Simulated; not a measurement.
Species: U5+. Configuration: [Rn] 5f1. All-electron calculation, Dirac Kohn-Sham, PBE, spin-unpolarised, spherical densities, finite nucleus; open shells fill j = l - 1/2 first; Fermi nuclear charge, rms radius 5.8571 fm. Program: a radial shooting solver on a logarithmic mesh with Libxc functionals.

Unscreened Slater integrals over Kohn-Sham orbitals (hartree). Large and small components are both included. Empty in this configuration: 5f7/2.

integral           value
F0(5f5/2,5f5/2)  0.72165
F2(5f5/2,5f5/2)  0.36552
F4(5f5/2,5f5/2)  0.24004
F0(5f5/2,6p3/2)  0.58349
F2(5f5/2,6p3/2)  0.26467
G2(5f5/2,6p3/2)  0.16862
G4(5f5/2,6p3/2)  0.12752
F0(5f5/2,6p1/2)  0.62890
G2(5f5/2,6p1/2)  0.22120
F0(5f5/2,6s1/2)  0.66523
G3(5f5/2,6s1/2)  0.21616
F0(5f5/2,5f7/2)  0.71548
F2(5f5/2,5f7/2)  0.36237
F4(5f5/2,5f7/2)  0.23792
G2(5f5/2,5f7/2)  0.36199
G4(5f5/2,5f7/2)  0.23772
G6(5f5/2,5f7/2)  0.17486
F0(6p3/2,6p3/2)  0.51972
F2(6p3/2,6p3/2)  0.28714
F0(6p3/2,6p1/2)  0.54564
G2(6p3/2,6p1/2)  0.28551
F0(6p3/2,6s1/2)  0.56447
G1(6p3/2,6s1/2)  0.34263
F0(6p3/2,5f7/2)  0.58073
F2(6p3/2,5f7/2)  0.26633
G2(6p3/2,5f7/2)  0.17364
G4(6p3/2,5f7/2)  0.13069
F0(6p1/2,6p1/2)  0.57833
F0(6p1/2,6s1/2)  0.60261
G1(6p1/2,6s1/2)  0.41672
F0(6p1/2,5f7/2)  0.62534
G4(6p1/2,5f7/2)  0.16523
F0(6s1/2,6s1/2)  0.63150
F0(6s1/2,5f7/2)  0.66092
G3(6s1/2,5f7/2)  0.21899
F0(5f7/2,5f7/2)  0.70949
F2(5f7/2,5f7/2)  0.35946
F4(5f7/2,5f7/2)  0.23601
F6(5f7/2,5f7/2)  0.17360

Cost: the run behind this took 0.24 s (wall time) on one thread (processor not recorded).
